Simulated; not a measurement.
Program: an electronic-structure code.

input.yaml

```yaml
crystal:
  periodic: [false, false, false]
  atoms:
    - { symbol: C, position_ang: [1.669423, -0.06821, -0.422503] }
    - { symbol: C, position_ang: [0.647706, -0.679207, 0.169961] }
    - { symbol: F, position_ang: [0.867894, -1.880116, 0.872142] }
    - { symbol: Si, position_ang: [-1.180474, -0.161427, 0.219698] }
    - { symbol: O, position_ang: [-1.314509, 1.3988, -0.493686] }
    - { symbol: H, position_ang: [1.489828, 0.847737, -0.971527] }
    - { symbol: H, position_ang: [2.677303, -0.464744, -0.383455] }
    - { symbol: H, position_ang: [-2.005901, -1.075184, -0.620276] }
    - { symbol: H, position_ang: [-1.626867, -0.192859, 1.654301] }
    - { symbol: H, position_ang: [1.819423, 0.03179, -0.422503] }
basis:
  gaussian: { orbitals: "6-31G" }
hamiltonian:
  xc: r2scanh
  dispersion: d4
neb:
  order_check: false
  images: 5
  f_tol: 0.03
  max_iterations: 8
  max_displacement: 0.5
  optimiser: lbfgs
  final_atoms:
    - { symbol: C, position_ang: [1.67181725, -0.06842718, -0.42070101] }
    - { symbol: C, position_ang: [0.64727465, -0.680603, 0.16539377] }
    - { symbol: F, position_ang: [0.86314484, -1.88658756, 0.86101511] }
    - { symbol: Si, position_ang: [-1.17982636, -0.15988862, 0.21956993] }
    - { symbol: O, position_ang: [-1.3153191, 1.39867506, -0.49660922] }
    - { symbol: H, position_ang: [2.67841661, -0.46815195, -0.38214235] }
    - { symbol: H, position_ang: [1.49660246, 0.85233317, -0.96313032] }
    - { symbol: H, position_ang: [-2.0091614, -1.07634526, -0.61394955] }
    - { symbol: H, position_ang: [-1.62063807, -0.1864617, 1.65628744] }
    - { symbol: H, position_ang: [-1.14921188, 2.22435802, -0.02253481] }
  initial_path: idpp
```

Command:

```bash
$ dft run input.yaml --threads 1 --pin off --max-ram 2048MiB --backend cpu --events-out ev --progress --plain --runs-dir out
```

**Question.** What happens when this is run, and what is wrong with the input?

**Answer.** The last atom was typed 0.18 Å from the first. The program accepted the input, but its numbers aren't properties of this system. The run was cut off at its time limit.

```
WARN: NEB end point (image 0): max|allowed force component| = 1.660e3 eV/Å (the criterion of neb.relax_end_points is 1.000e-2). That is over neb.f_tol: it is no minimum, so the barrier can be far off. Relax it first
NEB end point (image 6): max|allowed force component| = 6.444e-3 eV/Å (the criterion of neb.relax_end_points is 1.000e-2)
NEB iter   1: max|band force component| = 2.346e1 eV/Å  barrier→ = 0.0000 eV  barrier← = 237.1926 eV  Δτ_max = 0.4530 Å  (630 SCF iters)
Error: SIGTERM received: run cancelled behind 246 evaluations of the mean field
```

Cost: the r2SCANh-D4/6-31G path search behind this (10 atoms in its input) was stopped at its time limit after 90 s of wall time on one thread of Intel Xeon at 2.5 GHz (Skylake/Cascade Lake), with a peak memory of 0.17 GiB. The host was shared with other jobs. The program was a development build.
